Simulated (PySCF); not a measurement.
CS, charge +1, doublet, at a GFN2-xTB geometry (a state made from the parent by changing its charge; the spin is typed, not shown lowest).

PySCF was given this input:
```python
from pyscf import gto, scf, dft

mol = gto.Mole()
mol.atom = '''
    C    -0.000000   -0.000000   -1.079034
    S     0.000000    0.000000    0.404638
'''
mol.basis = 'cc-pvdz'
mol.charge = 1
mol.spin = 1
mol.verbose = 4
mol.build()

mf = dft.UKS(mol)
mf.xc = 'mn15'
mf.kernel()
```

### Question
What is the computed Mulliken (on the basis functions themselves) charges in atom order (PySCF with MN15/cc-pVDZ)?

### Answer
C1 0.30, S2 0.70

### Question
Give the HOMO energy at the level MN15/cc-pVDZ.

### Answer
-19.15 eV

### Question
Estimate the nuclear repulsion energy that MN15/cc-pVDZ returns for this input.

### Answer
34.2401 Eh

### Question
Estimate the number of basis functions that MN15/cc-pVDZ returns for this input.

### Answer
32

These values belong to the state on which the SCF converged, which isn't shown to be the lowest.
